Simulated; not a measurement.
Computed with an electronic-structure code on PBE0-D4/def2-TZVP structures; ΔE is electronic, products minus reactants. CBS: MP2 limit from def2 TZ/QZ plus the TZ coupled-cluster correction, frozen cores. DFT in def2-TZVPP. B3LYP here is the variant with VWN-RPA as its local correlation; programs differ in this. One conformer a species, not always the lowest.

Consider the formal exchange of groups at a P–Si bond: `O[SiH2]P[SiH3]` + `C=C(O)F` → `O[SiH2]PO` + `C=C(F)[SiH3]`.

CCSD(T)/CBS gives +4.9 kcal/mol.

(1) Another level gave +4.3 kcal/mol. Which?
A. B3LYP/def2-TZVPP
B. ωB97M-V/def2-TZVPP
C. PBE/def2-TZVPP
D. PBE0-D4/def2-TZVPP

Largest T1 diagnostic among the species: 0.013.

Results:

(1) A. B3LYP 4.3, PBE 8.8, ωB97M-V 5.6, PBE0-D4 10.0 kcal/mol.

In def2-TZVPP, CCSD(T) changes the Hartree–Fock value by +2.5 kcal/mol (the triples alone add +0.6 kcal/mol) and MP2 changes it by +3.2 kcal/mol. The D4 term adds +0.9 kcal/mol with B3LYP and +0.5 kcal/mol with PBE0; it sums over pairs of atoms, weighted by their polarisabilities, and B3LYP, whose exchange is more repulsive, gets the larger term.

CCSD(T)/CBS has its own doubt, a few kJ/mol and more with outer-core shells, so smaller differences from it don't rank the levels.

Wall-clock times of runs on species here (7 to 11 atoms): PBE0-D4/def2-TZVPP single point (4 runs), 1.8 to 4 s each on 2 to 4 threads; PBE0-D4/def2-TZVP vibrational analysis (3 runs), 56 s to 2.2 min each on 2 threads. They ran on various Arm Neoverse and Intel Xeon processors. The hosts were shared with other jobs. The program was a development build.
